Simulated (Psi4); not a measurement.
Intended: C₄H₁₃N₂Si, charge +1, singlet, at a GFN2-xTB geometry (a state made from the parent by changing its charge), SVWN/STO-3G (Psi4).

Here is a job for Psi4.
```
memory 2 GB

molecule {
1 1
C     1.61334050   -1.27671137    0.79868427
N     1.47161817   -0.05566807    0.01608865
C     2.71427400    0.32250311   -0.64415659
Si    0.04592144    0.80795579   -0.19279041
N    -1.46903040    0.10119801   -0.02695278
C    -1.76083414   -1.31833640   -0.17946683
C    -2.64667289    0.86689119    0.36034922
H     0.70457595   -1.49434475    1.35229669
H     1.85157919   -2.12169857    0.15053243
H     2.43191909   -1.15227728    1.50896601
H     3.01117216   -0.45500019   -1.34997237
H     2.60504527    1.25889054   -1.18484993
H     3.50655244    0.43519622    0.09668697
H     0.12543545    2.20694935   -0.52661132
H    -2.57925454   -1.43998717   -0.89041271
H    -0.89510681   -1.85791296   -0.55239757
H    -2.07163929   -1.75010541    0.77333825
H    -2.42387508    1.92867249    0.42424943
H    -3.00706896    0.52719303    1.33274607
H    -3.44099423    0.71825488   -0.37191775
}

set {
  basis sto-3g
  basis_set df
}

energy('svwn')
print_variables()
```

It wrote (shortened):

```
Error: option BASIS_SET is not contained in the list of available options.

Error: option BASIS_SET is not contained in the list of available options.

Did you mean?

Did you mean?

Traceback (most recent call last):
  File "psi4", line 375, in <module>
  File "<string>", line 40, in <module>

RuntimeError:
Fatal Error: BASIS_SET is not a valid option.
The most recent 5 function calls were:

psi::PsiException::PsiException(std::__cxx11::basic_string<char, std::char_traits<char>, std::allocator<char> >, char const*, int)

Printing out the relevant lines from the Psithon --> Python processed input file:
    H    -3.00706896    0.52719303    1.33274607
    H    -3.44099423    0.71825488   -0.37191775
    """)
    core.IO.set_default_namespace("")
    core.set_global_option("BASIS", "sto-3g")
--> core.set_global_option("BASIS_SET", "df")
    energy('svwn')
    print_variables()

!----------------------------------------------------------------------------------!
!                                                                                  !
! Fatal Error: BASIS_SET is not a valid option.                                    !
! The most recent 5 function calls were:                                           !
! psi::PsiException::PsiException(std::__cxx11::basic_string<char,                 !
!     std::char_traits<char>, std::allocator<char> >, char const*, int)            !
!                                                                                  !
!----------------------------------------------------------------------------------!
```

**Question.** What went wrong, and how is it mended?

**Answer.** An option was typed that Psi4 doesn't have. The program stops before any SCF cycle: `Fatal Error: BASIS_SET is not a valid option.`. Mend: drop it, or use the name from the manual with a value that fits.
```diff
   basis sto-3g
-  basis_set df
 }
```
The mended run converges to -550.05505 Eh.
